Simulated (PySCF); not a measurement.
The aim was a calculation of F2O2W, charge -1, doublet, geometry from GFN2-xTB (such geometries of metal compounds can be far from the true shape) (the multiplicity is a formal guess) (core potentials on W) with HF/def2-SVP (PySCF).

The PySCF input:
```python
from pyscf import gto, scf

mol = gto.Mole()
mol.atom = '''
W 
O  1 1.701523
O  1 1.701523 2 117.412438
F  1 2.022298 3 1.991330 2 -137.367798
F  1 2.022298 3 114.094829 2 137.367799
'''
mol.basis = 'def2-svp'
mol.ecp = {'W': 'def2-svp'}
mol.charge = -1
mol.spin = 1
mol.verbose = 4
mol.build()

mf = scf.UHF(mol)
mf.kernel()
```

Output, abridged:

```
PySCF version 2.14.0

[INPUT] verbose = 4
[INPUT] num. atoms = 5
[INPUT] num. electrons = 49
[INPUT] charge = -1
[INPUT] spin (= nelec alpha-beta = 2S) = 1
[INPUT] symmetry False subgroup None
[INPUT] Mole.unit = angstrom
[INPUT] Symbol           X                Y                Z      unit          X                Y                Z       unit  Magmom
[INPUT]  1 W      0.000000000000   0.000000000000   0.000000000000 AA    0.000000000000   0.000000000000   0.000000000000 Bohr   0.0
[INPUT]  2 O      1.701523000000   0.000000000000   0.000000000000 AA    3.215412464648   0.000000000000   0.000000000000 Bohr   0.0
[INPUT]  3 O     -0.783368435435   0.000000000000   1.510468276361 AA   -1.480351797601   0.000000000000   2.854371362166 Bohr   0.0
[INPUT]  4 F     -0.976383286036   0.047594055121   1.770338861764 AA   -1.845097003211   0.089939729336   3.345455596408 Bohr   0.0
[INPUT]  5 F     -0.825599256504  -1.250342392505  -1.358204318197 AA   -1.560156483437  -2.362804683767  -2.566634182595 Bohr   0.0

nuclear repulsion = 312.559240426995
number of shells = 36
number of NR pGTOs = 153
number of NR cGTOs = 88
basis = def2-svp
ecp = {'W': 'def2-svp'}

******** <class 'pyscf.scf.uhf.UHF'> ********
method = UHF
initial guess = minao
damping factor = 0
level_shift factor = 0
DIIS = <class 'pyscf.scf.diis.CDIIS'>
diis_start_cycle = 1
diis_space = 8
diis_damp = 0
SCF conv_tol = 1e-09
SCF conv_tol_grad = None
SCF max_cycles = 50
direct_scf = True
direct_scf_tol = 1e-13
number electrons alpha = 25  beta = 24
Set gradient conv threshold to 3.16228e-05
init E= -394.455800764596

cycle= 1 E= -387.354059790568  delta_E=  7.1  |g|= 1.59  |ddm|= 12.4
cycle= 2 E= -375.416695569981  delta_E= 11.9  |g|= 4.33  |ddm|= 27.3
cycle= 3 E= -388.644029307028  delta_E= -13.2  |g|= 0.788  |ddm|= 26.8
cycle= 4 E= -388.882102389917  delta_E= -0.238  |g|= 0.406  |ddm|= 2.58
cycle= 5 E= -388.959236017755  delta_E= -0.0771  |g|= 0.105  |ddm|= 0.987
cycle= 6 E= -388.969890292741  delta_E= -0.0107  |g|= 0.0518  |ddm|= 0.363
cycle= 7 E= -388.974491173748  delta_E= -0.0046  |g|= 0.0252  |ddm|= 0.228
cycle= 8 E= -388.976640635799  delta_E= -0.00215  |g|= 0.0139  |ddm|= 0.181
cycle= 9 E= -388.977334487185  delta_E= -0.000694  |g|= 0.0106  |ddm|= 0.085
cycle= 10 E= -388.978214103406  delta_E= -0.00088  |g|= 0.00844  |ddm|= 0.125
cycle= 11 E= -388.978852354712  delta_E= -0.000638  |g|= 0.00689  |ddm|= 0.118
cycle= 12 E= -388.979482764768  delta_E= -0.00063  |g|= 0.00477  |ddm|= 0.152
cycle= 13 E= -388.979860217292  delta_E= -0.000377  |g|= 0.00332  |ddm|= 0.136
cycle= 14 E= -388.979989468045  delta_E= -0.000129  |g|= 0.00226  |ddm|= 0.0759
cycle= 15 E= -388.980040990494  delta_E= -5.15e-05  |g|= 0.00179  |ddm|= 0.0473
cycle= 16 E= -388.980067002127  delta_E= -2.6e-05  |g|= 0.00144  |ddm|= 0.031
cycle= 17 E= -388.980088420107  delta_E= -2.14e-05  |g|= 0.00116  |ddm|= 0.0336
cycle= 18 E= -388.980105849353  delta_E= -1.74e-05  |g|= 0.00094  |ddm|= 0.0378
cycle= 19 E= -388.980118745755  delta_E= -1.29e-05  |g|= 0.000649  |ddm|= 0.0379
cycle= 20 E= -388.980125626805  delta_E= -6.88e-06  |g|= 0.000435  |ddm|= 0.0317
cycle= 21 E= -388.980127631901  delta_E= -2.01e-06  |g|= 0.000302  |ddm|= 0.0192
cycle= 22 E= -388.980128363836  delta_E= -7.32e-07  |g|= 0.000204  |ddm|= 0.00841
cycle= 23 E= -388.980128596417  delta_E= -2.33e-07  |g|= 0.000163  |ddm|= 0.00307
cycle= 24 E= -388.980128804919  delta_E= -2.09e-07  |g|= 0.000125  |ddm|= 0.0023
cycle= 25 E= -388.980128934242  delta_E= -1.29e-07  |g|= 8.8e-05  |ddm|= 0.00178
cycle= 26 E= -388.980129017986  delta_E= -8.37e-08  |g|= 5.6e-05  |ddm|= 0.00186
cycle= 27 E= -388.980129049879  delta_E= -3.19e-08  |g|= 4.14e-05  |ddm|= 0.00104
cycle= 28 E= -388.980129065416  delta_E= -1.55e-08  |g|= 2.81e-05  |ddm|= 0.00087
cycle= 29 E= -388.980129072517  delta_E= -7.1e-09  |g|= 2.07e-05  |ddm|= 0.000537
cycle= 30 E= -388.980129074027  delta_E= -1.51e-09  |g|= 1.73e-05  |ddm|= 0.000185
cycle= 31 E= -388.980129076821  delta_E= -2.79e-09  |g|= 1.29e-05  |ddm|= 0.000422
cycle= 32 E= -388.980129078143  delta_E= -1.32e-09  |g|= 1.06e-05  |ddm|= 0.000273
cycle= 33 E= -388.980129079032  delta_E= -8.89e-10  |g|= 8.96e-06  |ddm|= 0.000207
Extra cycle  E= -388.980129079301  delta_E= -2.69e-10  |g|= 8.33e-06  |ddm|= 4.95e-05
converged SCF energy = -388.980129079301  <S^2> = 0.8108885  2S+1 = 2.0599888
```

Task: Find the mistake and give the fix.

Result: The angle in row 4 of the Z-matrix is in radians. The run ends without an error, but with the wrong result: -388.98013 Eh against -414.90477 Eh for the correct input (25.92 Eh). Signs: nuclear repulsion 312.56 Eh in place of 213.09 Eh; <S^2> 0.81 in place of 0.77. Mend: give it in degrees.
```diff
 O  1 1.701523 2 117.412438
-F  1 2.022298 3 1.991330 2 -137.367798
+F  1 2.022298 3 114.094829 2 -137.367798
 F  1 2.022298 3 114.094829 2 137.367799
```
